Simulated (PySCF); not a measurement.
The PySCF input:
```python
from pyscf import gto, scf, mp

mol = gto.M(
    atom='''
C    -0.581525    0.192120    0.002293
O     0.547301   -0.275526    0.000691
H    -1.419429   -0.519911    0.035349
H    -0.820739    1.263826   -0.026630
H     1.350910    0.307572   -0.028009
''',
    basis='6-31g*',
    charge=1,
    spin=0,
    verbose=4,
)

mf = scf.RHF(mol)
mf.kernel()

pt = mp.MP2(mf, frozen=2)
pt.kernel()
print('E(MP2) = %.10f' % pt.e_tot)
mf.analyze()
```

Q: Estimate the SCF-reference HOMO-LUMO gap that MP2/6-31G* in PySCF returns for this input.

A: 17.59 eV

Q: Estimate the nuclear repulsion energy that MP2/6-31G* returns for this input.

A: 37.3454 Eh

Q: Give the SCF-reference HOMO energy at the level MP2/6-31G*.

A: -22.49 eV

Q: What is the computed MP2 correlation energy (MP2/6-31G*)?

A: -0.2842 Eh

Q: Predict the total energy from MP2/6-31G*.

A: -114.4371 Eh
